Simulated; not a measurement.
Born–Oppenheimer molecular dynamics of Cl$_{3}$FGeH$_{2}$O (8 atoms, charge 0, multiplicity 1). It starts at the highest image of a converged band. Of that band: The profile has 2 maxima (images 3, 6) with wells between them (image 5): this band takes more than one step, which may be the mechanism or a detour left from its start path. A vibrational analysis at the climbing image gives one clearly imaginary mode, 575i cm⁻¹: a first-order saddle point.

All numbers below come from RKS BLYP-D4/def2-SVP.

```yaml
ensemble: NVE (velocity Verlet)
time_step: 0.5 fs
steps_asked: 200
starting_velocities_drawn_for: 100 K
seed: 6960
```

Frames 0.5 fs apart, positions in Å, forces in eV/Å.

Velocities at 40 fs (Å/ps):

```
Ge -0.64 1.80 1.38
O -0.02 0.49 -6.53
H -5.15 17.88 -8.03
Cl -1.18 -1.23 0.15
Cl -1.28 1.33 -0.75
Cl 1.43 0.30 -0.09
F 4.72 -8.60 1.25
H -1.30 -7.18 12.76
```

```xyz
8
Properties=species:S:1:pos:R:3:forces:R:3 time_fs=40 energy_less_start_eV=-0.125 T=261
Ge 0.109 -0.206 -0.006 -0.34 0.34 -0.96
O 0.128 -0.051 1.820 0.06 0.14 0.56
H -0.704 0.297 2.181 -0.28 0.29 0.08
Cl 1.981 0.319 -0.983 -0.12 -0.21 0.23
Cl -1.153 1.557 -0.325 -0.20 0.35 -0.09
Cl -1.119 -1.699 -1.049 0.29 0.01 0.25
F 1.077 -1.907 1.046 0.53 -0.82 -0.28
H 0.718 -1.347 1.792 0.06 -0.10 0.22
8
Properties=species:S:1:pos:R:3:forces:R:3 time_fs=40.5 energy_less_start_eV=-0.131 T=269
Ge 0.108 -0.205 -0.005 -0.33 0.31 -1.02
O 0.128 -0.051 1.817 -0.16 0.21 0.72
H -0.707 0.306 2.177 -0.05 0.19 -0.01
Cl 1.981 0.318 -0.983 -0.11 -0.21 0.22
Cl -1.153 1.558 -0.326 -0.20 0.35 -0.09
Cl -1.118 -1.699 -1.049 0.29 0.01 0.25
F 1.080 -1.911 1.047 0.44 -0.68 -0.12
H 0.717 -1.350 1.799 0.13 -0.18 0.04
8
Properties=species:S:1:pos:R:3:forces:R:3 time_fs=41 energy_less_start_eV=-0.135 T=274
Ge 0.108 -0.204 -0.005 -0.32 0.28 -1.08
O 0.128 -0.051 1.814 -0.37 0.28 0.88
H -0.710 0.316 2.173 0.17 0.09 -0.10
Cl 1.980 0.317 -0.982 -0.11 -0.21 0.22
Cl -1.154 1.558 -0.326 -0.20 0.35 -0.09
Cl -1.118 -1.699 -1.049 0.29 0.02 0.26
F 1.082 -1.916 1.047 0.35 -0.55 0.04
H 0.717 -1.355 1.806 0.18 -0.26 -0.14
8
Properties=species:S:1:pos:R:3:forces:R:3 time_fs=41.5 energy_less_start_eV=-0.136 T=276
Ge 0.108 -0.203 -0.004 -0.31 0.25 -1.13
O 0.128 -0.051 1.811 -0.56 0.35 1.02
H -0.713 0.326 2.169 0.37 -0.01 -0.18
Cl 1.980 0.317 -0.982 -0.11 -0.21 0.22
Cl -1.155 1.559 -0.326 -0.20 0.35 -0.09
Cl -1.117 -1.699 -1.049 0.29 0.02 0.26
F 1.085 -1.921 1.048 0.27 -0.43 0.19
H 0.717 -1.359 1.812 0.24 -0.33 -0.30
8
Properties=species:S:1:pos:R:3:forces:R:3 time_fs=42 energy_less_start_eV=-0.136 T=276
Ge 0.107 -0.203 -0.004 -0.30 0.22 -1.18
O 0.128 -0.050 1.808 -0.70 0.40 1.14
H -0.714 0.336 2.164 0.53 -0.09 -0.24
Cl 1.979 0.316 -0.982 -0.10 -0.20 0.22
Cl -1.155 1.560 -0.327 -0.20 0.35 -0.09
Cl -1.116 -1.698 -1.049 0.29 0.02 0.26
F 1.087 -1.925 1.048 0.20 -0.33 0.32
H 0.718 -1.365 1.818 0.28 -0.38 -0.43
8
Properties=species:S:1:pos:R:3:forces:R:3 time_fs=42.5 energy_less_start_eV=-0.137 T=277
Ge 0.107 -0.202 -0.003 -0.30 0.21 -1.22
O 0.128 -0.050 1.805 -0.79 0.43 1.22
H -0.715 0.345 2.159 0.63 -0.14 -0.27
Cl 1.978 0.315 -0.982 -0.10 -0.20 0.21
Cl -1.156 1.560 -0.327 -0.20 0.35 -0.09
Cl -1.115 -1.698 -1.049 0.29 0.03 0.26
F 1.090 -1.930 1.049 0.14 -0.25 0.42
H 0.719 -1.371 1.823 0.31 -0.42 -0.54
8
Properties=species:S:1:pos:R:3:forces:R:3 time_fs=43 energy_less_start_eV=-0.139 T=280
Ge 0.107 -0.201 -0.003 -0.30 0.20 -1.26
O 0.127 -0.049 1.803 -0.82 0.43 1.27
H -0.714 0.355 2.153 0.67 -0.17 -0.28
Cl 1.978 0.315 -0.982 -0.09 -0.20 0.21
Cl -1.157 1.561 -0.328 -0.20 0.35 -0.09
Cl -1.114 -1.698 -1.049 0.29 0.03 0.27
F 1.093 -1.934 1.050 0.10 -0.19 0.49
H 0.722 -1.379 1.826 0.34 -0.44 -0.61
8
Properties=species:S:1:pos:R:3:forces:R:3 time_fs=43.5 energy_less_start_eV=-0.145 T=287
Ge 0.106 -0.200 -0.002 -0.30 0.20 -1.29
O 0.127 -0.049 1.801 -0.78 0.40 1.28
H -0.711 0.364 2.147 0.65 -0.17 -0.26
Cl 1.977 0.314 -0.982 -0.08 -0.20 0.21
Cl -1.157 1.562 -0.328 -0.20 0.35 -0.09
Cl -1.114 -1.698 -1.049 0.29 0.03 0.27
F 1.095 -1.939 1.051 0.08 -0.16 0.53
H 0.725 -1.387 1.828 0.34 -0.45 -0.64
8
Properties=species:S:1:pos:R:3:forces:R:3 time_fs=44 energy_less_start_eV=-0.153 T=298
Ge 0.106 -0.199 -0.002 -0.31 0.21 -1.31
O 0.126 -0.048 1.799 -0.68 0.34 1.25
H -0.707 0.372 2.140 0.56 -0.13 -0.22
Cl 1.976 0.313 -0.982 -0.08 -0.20 0.20
Cl -1.158 1.563 -0.329 -0.20 0.35 -0.09
Cl -1.113 -1.698 -1.049 0.30 0.03 0.27
F 1.098 -1.944 1.052 0.08 -0.16 0.53
H 0.728 -1.397 1.828 0.34 -0.43 -0.64
8
Properties=species:S:1:pos:R:3:forces:R:3 time_fs=44.5 energy_less_start_eV=-0.164 T=311
Ge 0.105 -0.198 -0.001 -0.33 0.22 -1.33
O 0.125 -0.047 1.797 -0.53 0.25 1.19
H -0.701 0.381 2.132 0.42 -0.07 -0.15
Cl 1.976 0.312 -0.981 -0.07 -0.20 0.20
Cl -1.159 1.564 -0.329 -0.20 0.35 -0.10
Cl -1.112 -1.698 -1.049 0.30 0.02 0.27
F 1.100 -1.948 1.052 0.09 -0.18 0.49
H 0.733 -1.407 1.827 0.32 -0.39 -0.58
8
Properties=species:S:1:pos:R:3:forces:R:3 time_fs=45 energy_less_start_eV=-0.175 T=326
Ge 0.105 -0.197 -0.001 -0.34 0.24 -1.34
O 0.125 -0.047 1.795 -0.34 0.14 1.11
H -0.695 0.389 2.124 0.24 0.03 -0.07
Cl 1.975 0.312 -0.981 -0.06 -0.20 0.20
Cl -1.160 1.565 -0.329 -0.20 0.35 -0.10
Cl -1.111 -1.698 -1.049 0.30 0.02 0.28
F 1.103 -1.953 1.053 0.13 -0.24 0.41
H 0.738 -1.419 1.825 0.28 -0.33 -0.48
8
Properties=species:S:1:pos:R:3:forces:R:3 time_fs=45.5 energy_less_start_eV=-0.185 T=339
Ge 0.105 -0.196 -0.001 -0.36 0.27 -1.35
O 0.124 -0.046 1.793 -0.13 0.01 1.01
H -0.688 0.397 2.116 0.03 0.13 0.02
Cl 1.974 0.311 -0.981 -0.06 -0.20 0.19
Cl -1.161 1.566 -0.330 -0.20 0.34 -0.10
Cl -1.110 -1.697 -1.049 0.30 0.02 0.28
F 1.105 -1.958 1.054 0.19 -0.33 0.28
H 0.744 -1.431 1.821 0.22 -0.25 -0.33
```

Of the whole run (100 fs, mean temperature of the second half 540 K): The conserved energy stayed within 0.042 meV per atom of its start (net change 0.026 meV per atom), so the integration is sound. The kinetic energy rose, since the run started high on the potential surface and went downhill. It ends in pieces (Cl3GeHO + FH), so much of that is their flight and rotation, not heat. A run of 0.1 ps of so small a system gives no equilibrium averages. The orbitals stay closed-shell, which can raise the energy where a bond breaks towards radicals; this wasn't checked here.

Run time: 2.2 min on 4 threads of AMD EPYC 9R45 96-Core Processor (Zen 5) (shared host), peak memory 0.21 GiB.
